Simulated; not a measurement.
Values are calculated unless marked as measured or tabulated.
Cn, configuration [Rn] 5f14 6d10 7s2 (a chosen configuration; the ground configuration is not known). Code: a radial shooting solver on a logarithmic mesh with Libxc functionals. Model: scalar-relativistic Kohn-Sham, LDA (Slater exchange, Perdew-Wang correlation), spin-unpolarised, spherical densities, point nucleus.

Unscreened Slater integrals over Kohn-Sham orbitals (cm^-1). Empty in this configuration: 7p.

F0(6d,6d): 113620
F2(6d,6d): 59247
F4(6d,6d): 39315
F0(6d,7s): 92062
G2(6d,7s): 32873
F0(6d,6p): 132930
F2(6d,6p): 63681
G1(6d,6p): 70564
G3(6d,6p): 44340
F0(6d,5f): 144470
F2(6d,5f): 41527
F4(6d,5f): 20386
G1(6d,5f): 13457
G3(6d,5f): 12247
G5(6d,5f): 9934.1
F0(6d,7p): 56526
F2(6d,7p): 16166
G1(6d,7p): 8333.8
G3(6d,7p): 6025.8
F0(7s,7s): 81340
F0(7s,6p): 99916
G1(7s,6p): 11165
F0(7s,5f): 104610
G3(7s,5f): 4069.3
F0(7s,7p): 54288
G1(7s,7p): 22150
F0(6p,6p): 169310
F2(6p,6p): 92682
F0(6p,5f): 198810
F2(6p,5f): 80235
G2(6p,5f): 37913
G4(6p,5f): 30432
F0(6p,7p): 58097
F2(6p,7p): 9767.6
G0(6p,7p): 1258.8
G2(6p,7p): 1723.2
F0(5f,5f): 278790
F2(5f,5f): 142300
F4(5f,5f): 95043
F6(5f,5f): 70717
F0(5f,7p): 59142
F2(5f,7p): 5277.2
G2(5f,7p): 1003.4
G4(5f,7p): 908.63
F0(7p,7p): 43904
F2(7p,7p): 22391

The calculation behind this took 0.17 s on one thread (processor not recorded).
